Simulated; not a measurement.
Ionisation ladder of hafnium, from Hf22+ to Hf43+. Each ion is in the ground configuration listed by NIST, and IE = E(next ion) - E(this ion). All-electron calculation, scalar-relativistic Kohn-Sham, BLYP, spin-polarised, spherical densities, finite nucleus; open shells are filled with parallel spins first (spin-orbit coupling, left out, can overturn this in heavy ions); Fermi nuclear charge, rms radius 5.347 fm. Program: a radial shooting solver on a logarithmic mesh with Libxc functionals.

| species | configuration | E (hartree) | IE, Delta-SCF (eV) | IE, NIST (eV) | kind | error (eV) |
|---|---|---|---|---|---|---|
| Hf22+ | [Kr] 4d10 4f4 | -14880.9709 | 628.69 | 650 | theory | -21.3 |
| Hf23+ | [Kr] 4d10 4f3 | -14857.8672 | 673.66 | 690 | theory | -16.3 |
| Hf24+ | [Kr] 4d10 4f2 | -14833.1108 | 719.68 | 730 | theory | -10.3 |
| Hf25+ | [Kr] 4d10 4f1 | -14806.6631 | 766.71 | 772 | theory | -5.3 |
| Hf26+ | [Kr] 4d10 | -14778.4870 | 1007.6 | 1002 | theory | +5.6 |
| Hf27+ | [Kr] 4d9 | -14741.4579 | 1054.3 | 1047 | theory | +7.3 |
| Hf28+ | [Kr] 4d8 | -14702.7122 | 1101.5 | 1094 | theory | +7.5 |
| Hf29+ | [Kr] 4d7 | -14662.2328 | 1149.1 | 1146 | theory | +3.1 |
| Hf30+ | [Kr] 4d6 | -14620.0039 | 1197.1 | 1195 | theory | +2.1 |
| Hf31+ | [Kr] 4d5 | -14576.0114 | 1258.4 | 1245 | theory | +13.4 |
| Hf32+ | [Kr] 4d4 | -14529.7649 | 1308.5 | 1311 | theory | -2.5 |
| Hf33+ | [Kr] 4d3 | -14481.6788 | 1359.0 | 1362 | theory | -3.0 |
| Hf34+ | [Kr] 4d2 | -14431.7370 | 1409.9 | 1417 | theory | -7.1 |
| Hf35+ | [Kr] 4d1 | -14379.9256 | 1461.0 | 1467 | theory | -6.0 |
| Hf36+ | [Kr] | -14326.2336 | 1694.7 | 1669 | theory | +25.7 |
| Hf37+ | [Ar] 3d10 4s2 4p5 | -14263.9541 | 1745.6 | 1719 | theory | +26.6 |
| Hf38+ | [Ar] 3d10 4s2 4p4 | -14199.8045 | 1796.1 | 1776 | theory | +20.1 |
| Hf39+ | [Ar] 3d10 4s2 4p3 | -14133.7979 | 1861.5 | 1827 | theory | +34.5 |
| Hf40+ | [Ar] 3d10 4s2 4p2 | -14065.3893 | 1914.0 | 1963 | theory | -49.0 |
| Hf41+ | [Ar] 3d10 4s2 4p1 | -13995.0508 | 1965.9 | 2022 | theory | -56.1 |
| Hf42+ | [Ar] 3d10 4s2 | -13922.8058 | 2171.5 | 2159 | theory | +12.5 |
| Hf43+ | [Ar] 3d10 4s1 | -13843.0052 | 2231.1 | 2219 | semi-emp. | +12.2 |

Reference values: NIST Atomic Spectra Database (exp. = measured, semi-emp. = semi-empirical, theory = theoretical value adopted there). The ionisation energy per charge of the ion left behind rises most, in proportion, at Hf26+ ([Kr] 4d10), from 29.489 to 37.319 eV. Open shells are spherical and high-spin; term and fine-structure splittings are not resolved. Spin-orbit splitting is averaged out at the scalar-relativistic level.

Cost: 23 timed runs behind this needed 0.18 to 0.27 s of wall time each (median 0.23 s), on one thread (processor not recorded).
